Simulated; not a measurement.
`C[SiH2]C1C=N1` and `CC1C=N1` differ in one atom or group.

PBE0-D4/def2-TZVP geometries, multiplicity 1. Each molecule was computed in one conformer, which needn't be the lowest.

```tsv
property	`C[SiH2]C1C=N1`
size of the dipole moment (ωB97M-V/def2-TZVPP) / D	1.46
HOMO–LUMO gap (PBE0/def2-TZVPP) / eV	7.17
size of the dipole moment (PBE/def2-TZVPP) / D	1.31
HOMO–LUMO gap (ωB97M-V/def2-TZVPP) / eV	11.62
HOMO energy (ωB97M-V/def2-TZVPP) / eV	-10.10
HOMO–LUMO gap (PBE/def2-TZVPP) / eV	4.73
```

(1) What does the change do to each property? (An estimate is asked.)

## Answers

(1) The calculation gave: 
```tsv
property	`CC1C=N1`	shift
size of the dipole moment (ωB97M-V/def2-TZVPP) / D	2.19	0.73
HOMO–LUMO gap (PBE0/def2-TZVPP) / eV	7.10	-0.07
size of the dipole moment (PBE/def2-TZVPP) / D	2.07	0.76
HOMO–LUMO gap (ωB97M-V/def2-TZVPP) / eV	11.67	0.05
HOMO energy (ωB97M-V/def2-TZVPP) / eV	-9.88	0.22
HOMO–LUMO gap (PBE/def2-TZVPP) / eV	4.60	-0.13
```

With PBE0 the HOMO rises by 0.26 eV and the LUMO rises by 0.19 eV, so the gap narrows by about 0.07 eV. PBE moves the HOMO by 0.29 eV and ωB97M-V by 0.22 eV. The zero-point energy changes by -41.5 kJ/mol with -9 modes. Dipoles are sizes alone; their direction can turn.

Positive LUMOs are unbound, so they and the gaps depend on the basis.

Wall times of runs on species here (9 to 12 atoms): PBE0-D4/def2-TZVPP single point (2 runs), 2.6 to 2.9 s each; B97M-V/def2-TZVPP single point (2 runs), 9 s each; PBE0-D4/def2-TZVP relaxation (2 runs), 18 to 37 s each; PBE0-D4/def2-TZVP vibrational analysis (2 runs), 97 s to 2.6 min each. They ran on 2 to 4 threads of Arm Neoverse V1 (where recorded). Some hosts were shared, and the program was a development build.
